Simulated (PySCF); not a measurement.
One conformer, no solvent, relativity neglected, equivalent nuclei averaged. Shieldings: GIAO PBE0/pcSseg-1; geometry from GFN2-xTB; PySCF.

References, each an isolated molecule treated in the same way: 1H (σref 31.72) and 13C (σref 186.93) vs TMS. Shifts are as computed. Against solution values, carbons near 30 ppm lie about +3 ppm off and those near 130 ppm about +5 ppm. Of 1211 compounds with measured shifts, 218 miss one by over three times the rms of a fit or turn the order of signals round; such compounds aren't used in these exercises. OH and NH positions are gas-phase values without hydrogen bonding to other molecules.

(1) Order these molecules by the shift of their most deshielded carbon, lowest δ first.
A. NNc1ccccc1
B. Cc1nncc(C(F)(F)F)n1
C. C/N=C/[SiH](OC)OC
D. c1cn(C2CC2)cn1

(2) Order these molecules by the shift of their most deshielded carbon-bound hydrogen, lowest δ first.
A. C/N=C/[SiH](OC)OC
B. Cc1nncc(C(F)(F)F)n1
C. C=C/N=C/C#CCN

(3) How many 13C and 1H signals does each give (equivalence by symmetry and fast rotation, but not about amide C–N or C=N bonds)? `C=C/N=C/C#CCN`, `Cc1nncc(C(F)(F)F)n1`, `NNc1ccccc1`, `C/N=C/[SiH](OC)OC`, `c1cn(C2CC2)cn1`, `[H]/N=C\C#CCF`

Results:

(1) D (140.9 ppm, aromatic CH between two ring heteroatoms), A (156.3 ppm, aromatic carbon bearing nitrogen), B (173.4 ppm, substituted aromatic carbon next to a ring nitrogen), C (184.9 ppm, C=N carbon).

(2) C (7.53 ppm, hydrogen on a C=N carbon), A (8.50 ppm, hydrogen on a C=N carbon), B (9.96 ppm, hydrogen on an aromatic CH next to a ring nitrogen).

(3) C=C/N=C/C#CCN: 6 C, 6 H; Cc1nncc(C(F)(F)F)n1: 5 C, 2 H; NNc1ccccc1: 4 C, 5 H; C/N=C/[SiH](OC)OC: 3 C, 4 H; c1cn(C2CC2)cn1: 5 C, 6 H; [H]/N=C\C#CCF: 4 C, 3 H.

Timing: 6 timed runs behind this (PBE0/pcSseg-1 NMR shielding; inputs of 10 to 19 atoms) took 9 to 47 s of wall time each (median 28 s), on one thread of Arm Neoverse V1 or Arm Neoverse V2 (where recorded). Some hosts were shared with other jobs.
